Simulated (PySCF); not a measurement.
# The 33-electron isoelectronic series, non-relativistic

All values are computed (PySCF 2.14, energy differences of UHF-based or UKS calculations, no spin-orbit coupling). Each ion has its own even-tempered basis scaled to its charge (17s11p8d4f4g for the first); frozen: [Ne]. Ionisation energies in eV.

```tsv
ion	configuration	UHF	LDA	PBE	PBE0	r2SCAN	MP2 (outer shells)	NIST (with spin-orbit, Breit and QED)
Rn⁵³⁺	[Ar] 3d10 4s2 4p3 (4S)	3100.3	3102.3	3101.7	3101.7	3102.3	3101.5	3149 ± 5 (t)
Ra⁵⁵⁺	[Ar] 3d10 4s2 4p3 (4S)	3310.5	3312.5	3311.9	3312.0	3312.6	3311.8	3368 ± 5 (t)
Th⁵⁷⁺	[Ar] 3d10 4s2 4p3 (4S)	3529.0	3531.1	3530.5	3530.5	3531.1	3530.2	3593 ± 6 (t)
U⁵⁹⁺	[Ar] 3d10 4s2 4p3 (4S)	3754.2	3756.3	3755.8	3755.8	3756.4	3755.4	3827 ± 7 (t)
Pu⁶¹⁺	[Ar] 3d10 4s2 4p3 (4S)	3986.1	3988.3	3987.7	3987.7	3988.3	3987.2	4068 ± 12 (t)
Cm⁶³⁺	[Ar] 3d10 4s2 4p3 (4S)	4224.6	4226.8	4226.3	4226.2	4226.8	4225.7	4317 ± 19 (t)
Cf⁶⁵⁺	[Ar] 3d10 4s2 4p3 (4S)	4468.3	4470.5	4469.9	4469.9	4470.5	4469.4	4570 ± 30 (t)
Fm⁶⁷⁺	[Ar] 3d10 4s2 4p3 (4S)	4720.4	4722.7	4722.2	4722.2	4722.7	4721.6	4840 ± 40 (t)
No⁶⁹⁺	[Ar] 3d10 4s2 4p3 (4S)	4979.5	4981.8	4981.3	4981.2	4981.8	4980.5	5110 ± 50 (t)
Rf⁷¹⁺	[Ar] 3d10 4s2 4p3 (4S)	5245.1	5247.5	5247.0	5246.9	5247.5	5246.2	5390 ± 60 (t)
```

Each ion has its own basis, so a series isn't perfectly smooth.

NIST values marked (s) are semi-empirical, (t) theoretical. Open shells are high-spin determinants of the terms that Hund's rules give; for the heavier ions, far from LS coupling, these are not the ground levels.

All relativistic terms are absent from the calculated values; where these lie close to NIST, scalar and spin-orbit shifts of opposite sign can cancel.
